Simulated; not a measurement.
Consider the substitution at a C–O bond: `C[O][GeH]` + `[NH2][SnH]([OH])[F]` → `C[O][SnH]([NH2])[F]` + `[OH][GeH]`.

Computed with an electronic-structure code on PBE0-D4/def2-TZVP structures; ΔE is electronic, products minus reactants. CCSD(T)/CBS adds triple-zeta CCSD(T) − MP2 to the extrapolated MP2 energy (def2 sets, frozen cores). Functionals use def2-TZVPP. Elements past krypton have def2 core potentials. For Ge, Sn outer-core shells are correlated without core-valence functions, which leaves a few kJ/mol of doubt a bond. Scalar relativity is left out up to krypton. Each species was taken in one conformer, which may not be the lowest.

```tsv
level	ΔE (kJ/mol)	difference from CCSD(T)/CBS
revPBE-D4	12.0	2.4
r2SCANh-D4	10.9	1.3
r2SCAN0-D4	11.2	1.6
ωB97X-V	10.3	0.7
BLYP	13.0	3.4
r2SCAN	11.2	1.6
PBE0	12.4	2.8
BHLYP	12.9	3.3
HF/def2-TZVPP	11.5	1.9
MP2/CBS(def2)	10.1	0.5
CCSD(T)/CBS	9.6	0
```

Largest T1 diagnostic among the species: 0.016.

Leaving LDA and LC-ωPBE aside and taking each functional with its dispersion term where it has one, the values, not all of them listed here, spread over 2.3 kJ/mol, from ωB97X-V to BLYP-D4. LDA lies +3.1 kJ/mol from PBE without D4. At CCSD(T), def2-SVP lies −4.3 kJ/mol from the extrapolated value and def2-TZVPP +0.1 kJ/mol.

CCSD(T)/CBS has its own doubt, a few kJ/mol and more with outer-core shells, so smaller differences from it don't rank the levels.

Wall times of runs on species here (4 to 11 atoms): revPBE-D4/def2-TZVPP single point (4 runs), 0.9 to 2 s each; PBE0-D4/def2-TZVP vibrational analysis (4 runs), 14 s to 2 min each. They ran on 2 to 4 threads of various AMD EPYC, Arm Neoverse and Intel Xeon processors (where recorded). Some hosts were shared with other jobs. The program was a development build.
